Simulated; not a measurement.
Results of a calculation; reference values are marked as such.
N+, configuration [He] 2s2 2p2 (the NIST ground configuration).

Code: a radial shooting solver on a logarithmic mesh with Libxc functionals. Model: Dirac Kohn-Sham, SOGGA, spin-unpolarised, spherical densities, point nucleus; open shells fill j = l - 1/2 first.

Energy parts (hartree):
| part | energy |
|---|---|
| total | -53.70608 |
| kinetic | 53.62830 |
| electron-nucleus | -123.62493 |
| Hartree | 22.21557 |
| exchange-correlation | -5.92502 |

Orbitals (lengths in bohr, moments of r in powers of bohr; r(max) is where P^2 peaks):
orbital  occ.  eigenvalue (hartree)  r(max)  <1/r>
1s1/2       2             -14.69141  0.1486  6.627
2s1/2       2              -1.18344  0.9913  1.161
2p1/2       2              -0.75297  0.9205  1.042
2p3/2       0              -0.75210  0.9213  1.041

The highest occupied level is 2p1/2 at -20.489 eV. For comparison, the ionisation energy in NIST's Atomic Spectra Database is 29.601 eV (semi-empirical). In exact Kohn-Sham theory the highest level is minus the ionisation energy, but local and semilocal functionals leave it too shallow, through self-interaction and a potential that decays too fast; potentials with the right tail come closer. Summed over all electrons, <r^2> = 7.999 bohr^2, which gives a Langevin (diamagnetic) susceptibility term of -6.34 x 10^-6 cm^3/mol. The density falls to 0.001 e/bohr^3 at r = 3.02 bohr.

Beside tabulated values, note that spin-unpolarised runs miss the spin-polarisation part of the exchange energy of open shells.

Timing: the run behind this needed 0.07 s of wall time on one thread (processor not recorded).
